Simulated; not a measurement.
Species: the californium ion Cf70+. Configuration: [Ar] 3d10.

Calculated with a radial shooting solver on a logarithmic mesh with Libxc functionals: scalar-relativistic Kohn-Sham, PBEsol, spin-polarised, spherical densities, finite nucleus; Fermi nuclear charge, rms radius 5.84 fm (estimated from 0.836 A^(1/3) + 0.57 fm).

Energy parts (eV):
| part | energy |
|---|---|
| total | -769136.21 |
| kinetic | 951674.89 |
| electron-nucleus | -1818915.43 |
| Hartree | 107280.71 |
| exchange-correlation | -9176.39 |

Orbitals (lengths in bohr, moments of r in powers of bohr; r(90%) holds 90 % of the orbital's charge):
orbital  occ.  eigenvalue (eV)       <r^4>      <r>  r(90%)      <r^2>
1s          2        -140249.1   1.389e-07  0.01240  0.0231  0.0002180
2s          2        -30656.67  0.00001820  0.05188  0.0813   0.003212
2p          6        -25767.50  0.00001763  0.04919  0.0806   0.002969
3s          2        -11120.94   0.0005895   0.1318   0.193    0.01987
3p          6        -9760.954   0.0007117   0.1362   0.203    0.02151
3d         10        -8750.196   0.0005279   0.1235   0.189    0.01768

The highest occupied level is 3d at -8750.2 eV. For comparison, the ionisation energy in NIST's Atomic Spectra Database is 8730 eV (theoretical). In exact Kohn-Sham theory the highest level is minus the ionisation energy, but local and semilocal functionals leave it too shallow, through self-interaction and a potential that decays too fast; potentials with the right tail come closer. The density falls to 0.001 e/bohr^3 at r = 0.48 bohr. Summed over all electrons, <r^2> = 0.3703 bohr^2, which gives a Langevin (diamagnetic) susceptibility term of -0.293 x 10^-6 cm^3/mol. The electron density at the nucleus is 1.137e+07 e/bohr^3 (large components only).

Beside tabulated values, note that scalar-relativistic runs lack spin-orbit coupling.

Run time: the calculation behind this took 0.13 s (wall time) on one thread (processor not recorded).
